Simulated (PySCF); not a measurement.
## ThO₂: adding exact exchange

Base calculation in PySCF with density fitting and no spin–orbit coupling, PBE/RSC97/def2-TZVP (scalar-relativistic core potentials): singlet, C2v, Th–O 1.902 Å (×2); O–Th–O 117.6°; wavenumbers 149, 758, 808 cm⁻¹; dipole moment 6.36 D, gap between the highest occupied and lowest empty levels 2.28 eV, polar-tensor charge of Th 1.99 e.

Question: What changes on going to PBE0/RSC97/def2-TZVP (scalar-relativistic core potentials)?

Answer: The point group stays the same. Changes: mean bond to Th -0.017 Å, smallest bond angle +1.2 degrees, highest wavenumber +35 cm⁻¹, lowest wavenumber +2 cm⁻¹, dipole moment +0.30 D, gap between the highest occupied and lowest empty levels +1.99 eV, polar-tensor charge of Th +0.25 e. The new structure has Th–O 1.885 Å (×2); O–Th–O 118.8°, with wavenumbers 151, 791, 843 cm⁻¹. Exact exchange shortens and stiffens the bonds and opens the gap, the usual pattern.

Spin–orbit coupling is large for ThO₂ and is left out. Each species is the lowest minimum found with this bonding; other isomers or fragments can lie lower.

Run times: of two timed runs behind this (inputs of 3 atoms), the shorter took 43 s of wall time and the longer 50 s, on 4 threads of Arm Neoverse V2. The hosts were shared with other jobs.
